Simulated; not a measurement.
Po XXXV, 50 electrons, occupied as [Kr] 4d10 4f4 (the NIST ground configuration). Calculated with a radial shooting solver on a logarithmic mesh with Libxc functionals: Dirac Kohn-Sham, relativistic LDA (MacDonald-Vosko exchange, VWN5 correlation), spin-unpolarised, spherical densities, finite nucleus; open shells fill j = l - 1/2 first; Fermi nuclear charge, rms radius 5.5628 fm.

Radial electron density D(r) = 4 pi r^2 rho(r):

r (bohr),D(r) (e/bohr)
0.001773,30.77
0.001999,35.82
0.002272,41.91
0.002562,48.27
0.002888,55.26
0.003256,62.82
0.003672,70.85
0.00414,79.23
0.004668,87.73
0.005305,96.64
0.005981,104.5
0.006744,111.5
0.007604,117.3
0.008573,121.4
0.009666,123.7
0.0109,123.9
0.01239,122.1
0.01397,119.0
0.01575,115.1
0.01775,111.7
0.02002,109.8
0.02257,110.6
0.02545,114.9
0.02892,123.3
0.03261,133.8
0.03677,144.9
0.04146,153.9
0.04674,158.5
0.0527,157.0
0.05942,149.9
0.06753,139.1
0.07614,130.4
0.08585,127.1
0.0968,130.8
0.1091,139.4
0.1231,146.9
0.1387,146.7
0.1577,134.0
0.1778,112.7
0.2005,90.12
0.226,74.98
0.2548,71.32
0.2873,75.99
0.324,80.82
0.3682,77.74
0.4151,64.97
0.4681,46.39
0.5278,27.99
0.595,14.11
0.6709,5.862
0.7564,1.975
0.8597,0.4810
0.9694,0.09872
1.093,0.01537
1.232,0.001767

D(r) has 4 maxima, at r = 0.0104, 0.0483, 0.130, 0.334 bohr, and minima at 0.0207, 0.0852, 0.249 bohr, inside which lie 2.04, 11.03, 29.69 electrons.

Run time: the calculation behind this took 0.11 s of wall time on one thread (processor not recorded).
